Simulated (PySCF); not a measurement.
PySCF input file for B(H)(Cl)2(MeCN) (C2H4BCl2N), SMILES N#CC.B(Cl)Cl (of its parts, which are bonded in the computed structure), neutral, multiplicity 1, PBE-D3(BJ)/def2-SVP. Geometry: PBE-D3(BJ)/def2-SVP. The structure was generated by enumeration; whether it is a known compound was not checked.

```python
import numpy as np
from pyscf import gto, scf, dft, df
from pyscf.hessian import thermo

mol = gto.M(
    atom='''
    B     0.69761440   -0.60460280   -0.00000000
    H     0.80009736   -1.82290827   -0.00000000
    Cl    1.32814716    0.16493176   -1.55705845
    Cl    1.32814717    0.16493176    1.55705844
    C    -3.39754416    0.19867830    0.00000000
    C    -1.97999808   -0.09248650    0.00000000
    N    -0.83952751   -0.31840782   -0.00000000
    H    -3.66096723    0.78673725    0.90211963
    H    -3.98129250   -0.74352816    0.00000001
    H    -3.66096724    0.78673725   -0.90211962
    ''',
    basis='def2-SVP',
    charge=0,
    spin=0,
    max_memory=1600,
    verbose=3,
)
mf = dft.RKS(mol, xc='pbe').density_fit(auxbasis='def2-universal-jkfit')
mf.disp = 'd3bj'
mf.grids.level = 3
mf.conv_tol = 1e-11
mf.max_cycle = 100
mf.kernel()

# [left out here: the lines that compute and print the analytic Hessian (its translational invariance restored by hand, since the grid's response is missing), thermochemistry and intensities]
```

It prints:

```
converged SCF energy = -1077.7094554915

WARN: DFTD3 does not support analytical Hessian, using finite difference


WARN: Mole.unit (angstrom) is changed to Bohr

Mode                                 0                   1                   2
Irrep
Freq [cm^-1]                       26.4667             68.2472             98.2546
Reduced mass [au]                   1.0256              5.7160              4.6214
Force const [Dyne/A]                0.0004              0.0157              0.0263
Char temp [K]                      38.0797             98.1925            141.3665
Normal mode                   x     y     z       x     y     z       x     y     z
       0   B                 0.00 -0.00 -0.00    0.00 -0.00  0.05   -0.05  0.05  0.00
       1   H                 0.00 -0.00 -0.02    0.00 -0.00  0.03   -0.17  0.04  0.00
       2  Cl                -0.00  0.02  0.00   -0.08  0.01  0.01    0.04 -0.02  0.00
       3  Cl                 0.00 -0.02  0.00    0.08 -0.01  0.01    0.04 -0.02 -0.00
       4   C                 0.00  0.00 -0.01    0.00  0.00 -0.15   -0.08 -0.10 -0.00
       5   C                 0.00 -0.00 -0.00    0.00 -0.00 -0.00   -0.05  0.07  0.00
       6   N                 0.00 -0.00 -0.00    0.00 -0.00  0.08   -0.03  0.15  0.00
       7   H                 0.10  0.48 -0.29   -0.10  0.00 -0.18   -0.16 -0.14 -0.00
       8   H                -0.00  0.00  0.56    0.00  0.00 -0.21    0.04 -0.18  0.00
       9   H                -0.10 -0.48 -0.29    0.10 -0.00 -0.18   -0.16 -0.14  0.00
Mode                                 3                   4                   5
Irrep
Freq [cm^-1]                      212.5310            268.4574            307.7378
Reduced mass [au]                  12.4386              4.7766              6.1131
Force const [Dyne/A]                0.3310              0.2028              0.3411
Char temp [K]                     305.7849            386.2504            442.7662
Normal mode                   x     y     z       x     y     z       x     y     z
       0   B                 0.04  0.04 -0.00    0.00 -0.00 -0.04    0.00  0.09  0.00
       1   H                 0.05  0.04  0.00    0.00 -0.00 -0.07    0.01  0.09 -0.00
       2  Cl                -0.05 -0.02 -0.08    0.05  0.01 -0.03    0.03 -0.00 -0.07
       3  Cl                -0.05 -0.02  0.08   -0.05 -0.01 -0.03    0.03 -0.00  0.07
       4   C                 0.06 -0.04  0.00    0.00 -0.00 -0.05   -0.05  0.04  0.00
       5   C                 0.07  0.06 -0.00    0.00  0.00  0.19   -0.08 -0.14  0.00
       6   N                 0.07  0.06 -0.00    0.00 -0.00  0.10   -0.05 -0.01  0.00
       7   H                 0.01 -0.06  0.00   -0.21  0.04 -0.14    0.06  0.10 -0.00
       8   H                 0.14 -0.09  0.00    0.00 -0.00 -0.14   -0.23  0.16 -0.00
       9   H                 0.01 -0.06 -0.00    0.21 -0.04 -0.14    0.06  0.10  0.00
Mode                                 6                   7                   8
Irrep
Freq [cm^-1]                      423.9520            463.4075            617.0770
Reduced mass [au]                   5.4748              7.1593              6.6158
Force const [Dyne/A]                0.5798              0.9058              1.4843
Char temp [K]                     609.9726            666.7403            887.8364
Normal mode                   x     y     z       x     y     z       x     y     z
       0   B                -0.04  0.03 -0.00   -0.00  0.00 -0.00   -0.20  0.16 -0.00
       1   H                -0.16  0.01  0.00   -0.00  0.00  0.04   -0.13  0.16 -0.00
       2  Cl                -0.02 -0.01  0.04   -0.02 -0.01  0.02    0.01 -0.01  0.00
       3  Cl                -0.02 -0.01 -0.04    0.02  0.01  0.02    0.01 -0.01 -0.00
       4   C                 0.07 -0.01 -0.00   -0.00  0.00 -0.00    0.08 -0.01 -0.00
       5   C                 0.02 -0.15 -0.00   -0.00 -0.00  0.14    0.04  0.02 -0.00
       6   N                 0.07  0.15  0.00   -0.00  0.00 -0.21   -0.00 -0.09  0.00
       7   H                 0.18  0.05 -0.00   -0.16  0.03 -0.07    0.07 -0.02  0.00
       8   H                -0.11  0.11 -0.00   -0.00  0.00 -0.08    0.12 -0.04 -0.00
       9   H                 0.18  0.05  0.00    0.16 -0.03 -0.07    0.07 -0.02 -0.00
Mode                                 9                  10                  11
Irrep
Freq [cm^-1]                      657.9706            728.5869            985.8618
Reduced mass [au]                   5.1144              4.9735              1.3989
Force const [Dyne/A]                1.3045              1.5555              0.8011
Char temp [K]                     946.6732           1048.2744           1418.4356
Normal mode                   x     y     z       x     y     z       x     y     z
       0   B                 0.15  0.19 -0.00    0.00  0.00  0.25    0.00 -0.00  0.05
       1   H                 0.29  0.20 -0.00   -0.00  0.00  0.36    0.00 -0.00 -0.40
       2  Cl                -0.02 -0.03  0.04    0.01  0.02 -0.04    0.00 -0.00 -0.00
       3  Cl                -0.02 -0.03 -0.04   -0.01 -0.02 -0.04   -0.00  0.00 -0.00
       4   C                -0.03  0.01 -0.00    0.00 -0.00  0.00    0.00 -0.00 -0.12
       5   C                -0.01  0.01 -0.00   -0.00  0.00  0.01   -0.00  0.00  0.09
       6   N                -0.00 -0.02  0.00   -0.00 -0.00 -0.03   -0.00  0.00 -0.02
       7   H                -0.04  0.01 -0.00   -0.00 -0.00  0.00    0.42 -0.18  0.13
       8   H                -0.03  0.01  0.00    0.00 -0.00  0.00    0.00  0.00  0.29
       9   H                -0.04  0.01  0.00    0.00  0.00  0.00   -0.42  0.18  0.13
Mode                                12                  13                  14
Irrep
Freq [cm^-1]                      987.7840            993.2796           1003.7181
Reduced mass [au]                   1.4594              1.2381              3.2712
Force const [Dyne/A]                0.8390              0.7197              1.9417
Char temp [K]                    1421.2012           1429.1083           1444.1268
Normal mode                   x     y     z       x     y     z       x     y     z
       0   B                -0.03 -0.01  0.00   -0.00  0.00 -0.11   -0.10 -0.00  0.00
       1   H                 0.20  0.02 -0.00    0.00  0.00  0.82    0.32  0.04 -0.00
       2  Cl                 0.00 -0.00  0.00   -0.00  0.01  0.00    0.00 -0.00  0.00
       3  Cl                 0.00 -0.00 -0.00    0.00 -0.01  0.00    0.00 -0.00 -0.00
       4   C                 0.03  0.12  0.00   -0.00  0.00 -0.06   -0.15  0.02  0.00
       5   C                -0.02 -0.10 -0.00    0.00 -0.00  0.04    0.10 -0.02 -0.00
       6   N                -0.00  0.03 -0.00    0.00 -0.00  0.01    0.14 -0.01 -0.00
       7   H                -0.31 -0.20  0.10    0.20 -0.09  0.06   -0.19  0.05 -0.02
       8   H                 0.53 -0.20  0.00   -0.00  0.00  0.14   -0.25  0.08 -0.00
       9   H                -0.31 -0.20 -0.10   -0.20  0.09  0.06   -0.19  0.05  0.02
Mode                                15                  16                  17
Irrep
Freq [cm^-1]                     1010.4913           1328.3534           1375.7169
Reduced mass [au]                   1.3225              1.3050              1.0360
Force const [Dyne/A]                0.7956              1.3567              1.1552
Char temp [K]                    1453.8719           1911.2048           1979.3504
Normal mode                   x     y     z       x     y     z       x     y     z
       0   B                 0.07  0.04  0.00    0.00 -0.00 -0.00   -0.00 -0.00  0.00
       1   H                -0.81 -0.06 -0.00    0.01 -0.00  0.00   -0.00 -0.00 -0.00
       2  Cl                -0.00  0.00 -0.00    0.00  0.00 -0.00    0.00 -0.00 -0.00
       3  Cl                -0.00  0.00  0.00    0.00  0.00  0.00   -0.00  0.00 -0.00
       4   C                -0.06  0.05  0.00    0.14 -0.03 -0.00    0.00  0.00 -0.04
       5   C                 0.05 -0.03 -0.00   -0.01  0.00 -0.00    0.00  0.00 -0.03
       6   N                 0.06 -0.05 -0.00   -0.02  0.00  0.00   -0.00 -0.00  0.00
       7   H                -0.18 -0.03  0.01   -0.46 -0.00 -0.19   -0.41 -0.29  0.04
       8   H                 0.03 -0.02 -0.00   -0.39  0.30  0.00   -0.00  0.00  0.68
       9   H                -0.18 -0.03 -0.01   -0.46 -0.00  0.19    0.41  0.29  0.04
Mode                                18                  19                  20
Irrep
Freq [cm^-1]                     1376.0817           2373.0160           2488.4480
Reduced mass [au]                   1.0358             11.3979              1.0988
Force const [Dyne/A]                1.1557             37.8161              4.0090
Char temp [K]                    1979.8752           3414.2417           3580.3226
Normal mode                   x     y     z       x     y     z       x     y     z
       0   B                -0.00 -0.00 -0.00   -0.01  0.01 -0.00   -0.01  0.09 -0.00
       1   H                -0.00 -0.00  0.00   -0.00 -0.10  0.00    0.11 -0.94  0.00
       2  Cl                 0.00  0.00 -0.00   -0.00 -0.00  0.00    0.00 -0.00 -0.00
       3  Cl                 0.00  0.00  0.00   -0.00 -0.00 -0.00    0.00 -0.00  0.00
       4   C                 0.01  0.04  0.00    0.03 -0.01 -0.00   -0.00  0.00  0.00
       5   C                 0.01  0.03  0.00   -0.22  0.04  0.00    0.02 -0.00 -0.00
       6   N                -0.00 -0.00 -0.00    0.16 -0.03  0.00   -0.02  0.00  0.00
       7   H                 0.09 -0.50  0.36    0.02 -0.00  0.01   -0.00  0.00 -0.00
       8   H                -0.36  0.25 -0.00    0.02 -0.01 -0.00   -0.00 -0.00  0.00
       9   H                 0.09 -0.50 -0.36    0.02 -0.00 -0.01   -0.00  0.00  0.00
Mode                                21                  22                  23
Irrep
Freq [cm^-1]                     2983.1031           3083.3266           3084.7055
Reduced mass [au]                   1.0349              1.1043              1.1045
Force const [Dyne/A]                5.4261              6.1857              6.1923
Char temp [K]                    4292.0212           4436.2205           4438.2045
Normal mode                   x     y     z       x     y     z       x     y     z
       0   B                -0.00  0.00 -0.00    0.00 -0.00 -0.00   -0.00  0.00 -0.00
       1   H                 0.00 -0.00  0.00   -0.00  0.00  0.00    0.00 -0.00  0.00
       2  Cl                 0.00  0.00 -0.00    0.00 -0.00  0.00    0.00 -0.00  0.00
       3  Cl                 0.00  0.00  0.00   -0.00  0.00  0.00    0.00 -0.00 -0.00
       4   C                -0.05  0.01  0.00   -0.00 -0.00  0.09   -0.02 -0.09 -0.00
       5   C                -0.00  0.00  0.00    0.00 -0.00  0.00    0.00 -0.00 -0.00
       6   N                 0.00 -0.00  0.00   -0.00 -0.00  0.00   -0.00 -0.00 -0.00
       7   H                 0.13 -0.30 -0.46    0.16 -0.36 -0.54   -0.10  0.19  0.32
       8   H                 0.29  0.48 -0.00    0.00  0.00  0.01    0.41  0.66 -0.00
       9   H                 0.13 -0.30  0.46   -0.16  0.36 -0.54   -0.10  0.19 -0.32
temperature 298.1500 [K]
pressure 101325.00 [Pa]
Rotational constants [GHz] 2.70977 1.32702 0.93347
Symmetry number 1
Zero-point energy (ZPE) 0.06139 [Eh]   161176.310 [J/mol]
                           tot       elec      trans        rot        vib
Entropy [J/mol/K]       382.025      0.000    168.840    121.128     92.057
Cv [J/mol/K]            103.709      0.000     12.472     12.472     78.766
Cp [J/mol/K]            112.024      0.000     20.786     12.472     78.766
Internal energy [J/mol]                      3718.434   3718.434 174224.022
Internal energy [Eh]   -1077.64026  -1077.70946
Enthalpy [J/mol]                             6197.391   3718.434 174224.022
Enthalpy [Eh]          -1077.63932
Gibbs free energy [J/mol]                  -44142.203 -32395.874 146777.255
Gibbs free energy [Eh] -1077.68270
mode   freq/cm-1   IR/(km/mol)
   1       26.47         0.006
   2       68.25         2.591
   3       98.25         1.897
   4      212.53         2.507
   5      268.46         0.032
   6      307.74         2.225
   7      423.95         3.724
   8      463.41         0.626
   9      617.08        14.464
  10      657.97        36.004
  11      728.59       136.216
  12      985.86        38.560
  13      987.78        15.383
  14      993.28        66.238
  15     1003.72        15.114
  16     1010.49        82.207
  17     1328.35         2.154
  18     1375.72        16.130
  19     1376.08        15.631
  20     2373.02         3.478
  21     2488.45       107.750
  22     2983.10         1.248
  23     3083.33         5.903
  24     3084.71         5.181
max |gradient| / (hartree/bohr): 4.993293689236706e-05
APT charges: [ 0.9536 -0.2306 -0.4947 -0.4947 -0.0583  0.1561 -0.0499  0.073   0.0727
  0.073 ]
```

Self-consistency was reached.

Cost: about 3 core-minutes (a rough figure).
